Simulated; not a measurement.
The geometry has D5h symmetry (within 0.05 Å) and had no frequency check at the DFT level, so a distortion to lower symmetry isn't ruled out.

Species: Mg2Cp2 (charge 0, multiplicity 1).

The numbers are results of PBE-D3(BJ)/def2-SVP, not measurements. No frequencies were computed at this level.

Input:
```yaml
crystal:
  periodic: [false, false, false]
  atoms:
    - { symbol: Mg, position_ang: [0.005339, -0.008198, 1.239065] }
    - { symbol: Mg, position_ang: [-0.003398, -0.005597, -1.239075] }
    - { symbol: C, position_ang: [1.199728, -0.001619, 3.296641] }
    - { symbol: H, position_ang: [2.276388, -0.001976, 3.429758] }
    - { symbol: C, position_ang: [0.375793, 1.134122, 3.293541] }
    - { symbol: H, position_ang: [0.709371, 2.15823, 3.423313] }
    - { symbol: C, position_ang: [-0.958895, 0.701501, 3.296067] }
    - { symbol: H, position_ang: [-1.829335, 1.335418, 3.427877] }
    - { symbol: C, position_ang: [-0.959967, -0.701582, 3.300635] }
    - { symbol: H, position_ang: [-1.831297, -1.333315, 3.436987] }
    - { symbol: C, position_ang: [0.374157, -1.136223, 3.300908] }
    - { symbol: H, position_ang: [0.706178, -2.159877, 3.437994] }
    - { symbol: C, position_ang: [1.187251, 0.000406, -3.299555] }
    - { symbol: H, position_ang: [2.263636, -0.000283, -3.434748] }
    - { symbol: C, position_ang: [0.363773, 1.136403, -3.294428] }
    - { symbol: H, position_ang: [0.697348, 2.160387, -3.425122] }
    - { symbol: C, position_ang: [-0.971159, 0.704303, -3.293564] }
    - { symbol: H, position_ang: [-1.841642, 1.338514, -3.423739] }
    - { symbol: C, position_ang: [-0.972696, -0.698838, -3.298238] }
    - { symbol: H, position_ang: [-1.844543, -1.330277, -3.432756] }
    - { symbol: C, position_ang: [0.361328, -1.133843, -3.301999] }
    - { symbol: H, position_ang: [0.692641, -2.157656, -3.439662] }
basis:
  gaussian: { orbitals: def2-svp }
hamiltonian:
  xc: pbe
  dispersion: d3bj
relax:
  max_steps: 150
  f_tol: 0.02
scf:
  lower_state_search: light
```

Output:

```
Functional definition: PBE
2518 factors; their error is unknown
mean field evaluation 1: about -21364.2957 eV, gradient 9.5e1 eV
mean field evaluation 2: about -21236.3756 eV, gradient 2.2e2 eV
mean field evaluation 4: about -21390.0260 eV, gradient 1.4e1 eV
mean field evaluation 8: about -21390.6100 eV, gradient 3.1e-1 eV
mean field evaluation 16: about -21390.4508 eV, gradient 3.6e-3 eV
mean field -21390.45077318 eV, -786.0845669462 hartree, gradient 4.8e-5 eV, S^2 0.000000; 0 other end points of the search recorded, 0 dependent functions left out
reference -21390.45084197 eV, -786.0845694742 hartree; 47, 47 occupied and 179, 179 virtual orbitals, 2518 factors
relax step   1: F+E_penalty+E_count = -21391.06150698 eV  Δ(F+E_penalty+E_count) = +0.000e0 eV  max|allowed force component| = 1.431e0 eV/Å  Δτ_max = 0.0000 Å  (31 SCF iters, accepted)
these checks for a lower state are left out or cut short: starts, cluster_reference, orbital_swaps, neighbouring_geometries, increment
2518 factors; their error is unknown
mean field -21390.94666034 eV, -786.1027904629 hartree, gradient 2.6e-5 eV, S^2 0.000000; 0 other end points of the search recorded, 0 dependent functions left out
reference -21390.94673102 eV, -786.1027930604 hartree; 47, 47 occupied and 179, 179 virtual orbitals, 2518 factors
relax step   2: F+E_penalty+E_count = -21391.54676983 eV  Δ(F+E_penalty+E_count) = -4.853e-1 eV  max|allowed force component| = 6.400e-1 eV/Å  Δτ_max = 0.1180 Å  (35 SCF iters, accepted)
these checks for a lower state are left out or cut short: starts, cluster_reference, orbital_swaps, neighbouring_geometries, increment
2518 factors; their error is unknown
mean field evaluation 32: about -21390.8948 eV, gradient 5.0e-4 eV
mean field -21390.89483718 eV, -786.1008859972 hartree, gradient 1.6e-5 eV, S^2 0.000000; 0 other end points of the search recorded, 0 dependent functions left out
reference -21390.89490926 eV, -786.1008886460 hartree; 47, 47 occupied and 179, 179 virtual orbitals, 2518 factors
relax step   3: F+E_penalty+E_count = -21391.48907275 eV  Δ(F+E_penalty+E_count) = +5.770e-2 eV  max|allowed force component| = 9.256e-1 eV/Å  Δτ_max = 0.0779 Å  (31 SCF iters, rejected (line search))
these checks for a lower state are left out or cut short: starts, cluster_reference, orbital_swaps, neighbouring_geometries, increment
2518 factors; their error is unknown
mean field -21390.98295698 eV, -786.1041243399 hartree, gradient 1.4e-5 eV, S^2 0.000000; 0 other end points of the search recorded, 0 dependent functions left out
reference -21390.98302829 eV, -786.1041269606 hartree; 47, 47 occupied and 179, 179 virtual orbitals, 2518 factors
relax step   4: F+E_penalty+E_count = -21391.58036265 eV  Δ(F+E_penalty+E_count) = -3.359e-2 eV  max|allowed force component| = 1.369e-2 eV/Å  Δτ_max = 0.0375 Å  (31 SCF iters, accepted)
these checks for a lower state are left out or cut short: starts, cluster_reference, orbital_swaps, neighbouring_geometries, increment
2518 factors; their error is unknown
mean field -21390.97891529 eV, -786.1039758106 hartree, gradient 2.6e-5 eV, S^2 0.000000; 0 other end points of the search recorded, 0 dependent functions left out
reference -21390.97898661 eV, -786.1039784317 hartree; 47, 47 occupied and 179, 179 virtual orbitals, 2518 factors
relax step   5: F+E_penalty+E_count = -21391.57631831 eV  Δ(F+E_penalty+E_count) = +4.044e-3 eV  max|allowed force component| = 2.032e-1 eV/Å  Δτ_max = 0.0124 Å  (31 SCF iters, rejected (line search))
relax step   6: F+E_penalty+E_count = -21391.58036265 eV  Δ(F+E_penalty+E_count) = +0.000e0 eV  max|allowed force component| = 1.369e-2 eV/Å  Δτ_max = 0.0000 Å  (31 SCF iters, accepted)
2518 factors; their error is unknown
mean field evaluation 64: about -21391.1417 eV, gradient 2.9e-1 eV
mean field -21390.98295698 eV, -786.1041243399 hartree, gradient 2.6e-5 eV, S^2 0.000000; 1 other end points of the search recorded, 0 dependent functions left out
reference -21390.98302829 eV, -786.1041269606 hartree; 47, 47 occupied and 179, 179 virtual orbitals, 2518 factors
Total energy: -21391.58043396 eV, -786.1260812140 hartree
Atom 0 at     0.004172    -0.006844     1.378108 Å, force    -0.000780     0.000757    -0.013242 eV/Å
Atom 1 at    -0.002398    -0.005233    -1.378123 Å, force     0.000701     0.000111     0.013252 eV/Å
Atom 2 at     1.223002    -0.001480     3.428359 Å, force     0.008590    -0.000268    -0.001690 eV/Å
Atom 3 at     2.320988    -0.002246     3.444101 Å, force    -0.013657     0.000074     0.013283 eV/Å
Atom 4 at     0.383068     1.156333     3.425979 Å, force     0.003213     0.008197    -0.001264 eV/Å
Atom 5 at     0.723176     2.200351     3.439249 Å, force    -0.004367    -0.013010     0.013603 eV/Å
Atom 6 at    -0.977617     0.715330     3.428733 Å, force    -0.007347     0.005153    -0.001680 eV/Å
Atom 7 at    -1.865402     1.361410     3.444399 Å, force     0.011170    -0.008067     0.013638 eV/Å
Atom 8 at    -0.978698    -0.715056     3.432776 Å, force    -0.007021    -0.005446    -0.001758 eV/Å
Atom 9 at    -1.867423    -1.359730     3.452375 Å, force     0.011039     0.008089     0.013408 eV/Å
Atom 10 at     0.381382    -1.158103     3.432511 Å, force     0.002921    -0.008123    -0.001217 eV/Å
Atom 11 at     0.719938    -2.202520     3.452140 Å, force    -0.004216     0.012874     0.013248 eV/Å
Atom 12 at     1.210364     0.000444    -3.432108 Å, force     0.008873     0.000013     0.001371 eV/Å
Atom 13 at     2.308300    -0.000663    -3.450989 Å, force    -0.013687    -0.000033    -0.013557 eV/Å
Atom 14 at     0.370857     1.158539    -3.426700 Å, force     0.002488     0.008455     0.001694 eV/Å
Atom 15 at     0.711228     2.202466    -3.440616 Å, force    -0.004201    -0.013140    -0.013544 eV/Å
Atom 16 at    -0.990004     0.718013    -3.425389 Å, force    -0.007038     0.005038     0.001354 eV/Å
Atom 17 at    -1.877600     1.364411    -3.438290 Å, force     0.011045    -0.008074    -0.013431 eV/Å
Atom 18 at    -0.991574    -0.712391    -3.430017 Å, force    -0.007053    -0.005078     0.001414 eV/Å
Atom 19 at    -1.880578    -1.356743    -3.447269 Å, force     0.011012     0.007988    -0.013306 eV/Å
Atom 20 at     0.368359    -1.155873    -3.434188 Å, force     0.002409    -0.008541     0.001767 eV/Å
Atom 21 at     0.706458    -2.200415    -3.455142 Å, force    -0.004095     0.013032    -0.013343 eV/Å
Dipole moment:     0.000290    -0.001892    -0.000002 e Å
```

Cost: very roughly 2.1 core-minutes.
